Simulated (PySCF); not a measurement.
Spectra and structures to be paired. Computed with TDDFT CAM-B3LYP/def2-SVPD, vertical, gas phase, core orbitals frozen in the response (PySCF 2.14.0, density-fitted response routines). Geometries: PBE0-D3(BJ)/def2-SVP; one conformer of each isolated species. Triplets are in the Tamm–Dancoff approximation. Atoms past krypton carry core potentials; spin–orbit coupling is left out.

A. `[SiH]1(NCCN1)N(C)C`
B. `C([SiH]1C[SiH2]C1)(C)C`
C. `[F][Hg][F]`
D. `C#CC#CC#N`

Lowest singlet levels (six at most, fewer where fewer were computed) with oscillator strengths:

1. 5.81 eV (f 0.006); 6.10 eV (f 0.007); 6.28 eV (f 0.024); 6.43 eV (f 0.024); 6.82 eV (f 0.021); 6.94 eV (f 0.006); T1 5.64 eV
2. 3.98 eV (f 0.000); 4.16 eV (f 0.000 summed over 2 states); 6.20 eV (f 0.000); 6.48 eV (f 0.000 summed over 2 states); 7.24 eV (f 2.762); 7.57 eV (f 0.000); T1 3.21 eV
3. 6.55 eV (f 0.001); 6.92 eV (f 0.001); 7.07 eV (f 0.000); 7.55 eV (f 0.006); 7.58 eV (f 0.019); 7.67 eV (f 0.008)
4. 6.02 eV (f 0.000 summed over 2 states); 7.25 eV (f 0.040 summed over 2 states); 7.50 eV (f 0.000); 8.26 eV (f 0.096); 8.58 eV (f 0.000); 8.60 eV (f 0.000 summed over 2 states) [of 10 roots; the last level is left out, as the window may have cut its degenerate partner]; T1 5.48 eV

Problem. Match each spectrum to its molecule.

Solution. 1 = A, 2 = D, 3 = B, 4 = C.
- A: S1 at 5.81 eV, HOMO→LUMO (80%); Löwdin shares by element: HOMO nitrogen 63%, carbon 6% or more (atoms not listed hold the other 30%); LUMO carbon 25% or more, silicon 18% (atoms not listed hold the other 57%); HOMO -7.38 and LUMO 1.29 eV.
- B: S1 at 6.55 eV, HOMO→LUMO (86%); Löwdin shares by element: HOMO carbon 46% or more, silicon 15% or more (atoms not listed hold the other 38%); LUMO silicon 28%, carbon 20% or more (atoms not listed hold the other 52%); HOMO -8.64 and LUMO 1.08 eV.
- C: S1 at 6.02 eV, HOMO-1/HOMO→LUMO (98%); for S1 the Löwdin share of mercury is 17% in HOMO and 61% in LUMO; HOMO -11.91 and LUMO -1.52 eV; point group D∞h, 6 of its 9 listed states under f = 0.0005.
- D: S1 at 3.98 eV, HOMO-1/HOMO→LUMO/LUMO+1 (≥97%); Löwdin shares by element: HOMO (one of a set within 0.03 eV) carbon 77% or more (atoms not listed hold the other 23%); LUMO (one of a set within 0.03 eV) carbon 54% or more, nitrogen 16% (atoms not listed hold the other 30%); HOMO -9.50 and LUMO -1.45 eV; point group C∞v, 7 of its 8 listed states under f = 0.0005.

A slash joins orbitals within 0.01 eV of each other, whose weights are summed (≥ marks a lower bound).

Timing: 4 timed runs behind this (TDDFT CAM-B3LYP/def2-SVPD; inputs of 3 to 21 atoms) took 15 s to 20 min of wall time each, on one thread of Intel Xeon Platinum 8375C or Intel Xeon at 2.5 GHz (where recorded). Some hosts were shared with other jobs, which can slow a run.
